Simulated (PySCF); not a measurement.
## Spinor energies of Am⁸²⁺ (americium, charge +82)

Start: [Ne] 3s2 3p1; 3p1/2 filled at m_j = +1/2. Calculated with PySCF 2.14 in an even-tempered Gaussian basis (17 s from 35 bohr⁻², ratio 2.4; 15 p from 45 bohr⁻², ratio 2.4; 4 d from 150 bohr⁻², ratio 2.6; 4 f from 220 bohr⁻², ratio 2.6): generalised Hartree-Fock with the X2C-1e Hamiltonian and a Gaussian nucleus; one run each with spin-orbit coupling (SO) switched off, then screened by Boettger's factors.

| spinor shell | electrons | ε, spin-free (eV) | ε, screened SO (eV) | weight of nominal j (screened SO) | rms radius, screened SO (bohr) |
| --- | --- | --- | --- | --- | --- |
| 1s1/2 | 2 | -134046.9 | -133945.6 | 1.000 | 0.0145 |
| 2s1/2 | 2 | -31819.7 | -31784.9 | 1.000 | 0.0581 |
| 2p1/2 | 2 | -27610.8 | -31030.6 | 1.000 | 0.0485 |
| 2p3/2 | 4 | -27610.8 | -26415.2 | 1.000 | 0.0580 |
| 3s1/2 | 2 | -12858.3 | -12847.3 | 1.000 | 0.141 |
| 3p1/2 | 1 | -11691.7 | -12618.6 | 1.000 | 0.132 |

```json
{"quantity": "E (hartree)", "spin-free": "-20892.42091", "screened SO": "-21008.46399"}
{"quantity": "M_J", "spin-free": "1/2", "screened SO": "1/2"}
{"quantity": "⟨J²⟩", "spin-free": "1.108", "screened SO": "0.750"}
{"quantity": "⟨L²⟩", "spin-free": "2.000", "screened SO": "2.084"}
{"quantity": "⟨S²⟩", "spin-free": "0.750", "screened SO": "0.834"}
```

Each row is a mean over spinors that exchange with the open shell spreads.

Breit and QED terms are absent; they matter most for the inner s and p1/2 levels.

Densities and radii are taken from the X2C orbitals without a picture-change correction, which distorts them close to the nucleus.

Without spin-orbit coupling the j labels of p, d and f shells carry no meaning; the spin-free column gives the mean over the occupied spinors of each nl shell, and its ⟨J²⟩ belongs to a mixture of degenerate components.
